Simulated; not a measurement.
Results of a calculation; reference values are marked as such.
Removal energies from the radon ion Rn7+, [Xe] 4f14 5d10 6s1, by Delta-SCF beside the eigenvalue of the level emptied. Code: a radial shooting solver on a logarithmic mesh with Libxc functionals. Model: non-relativistic Kohn-Sham, PBE, spin-polarised, spherical densities, point nucleus. Open shells are filled with parallel spins first.

6s: final configuration [Xe] 4f14 5d10; Delta-SCF (eV) 95.112; -eigenvalue (eV) 89.247
5d: final configuration [Xe] 4f14 5d9 6s1; Delta-SCF (eV) 143.49; -eigenvalue (eV) 133.63
5p: final configuration [Kr] 4d10 4f14 5s2 5p5 5d10 6s1; Delta-SCF (eV) 213.47; -eigenvalue (eV) 202.61
5s: final configuration [Kr] 4d10 4f14 5s1 5p6 5d10 6s1; Delta-SCF (eV) 254.46; -eigenvalue (eV) 243.21

Timing: 5 timed runs behind this took 0.22 to 0.25 s of wall time each (median 0.24 s), on one thread (processor not recorded).
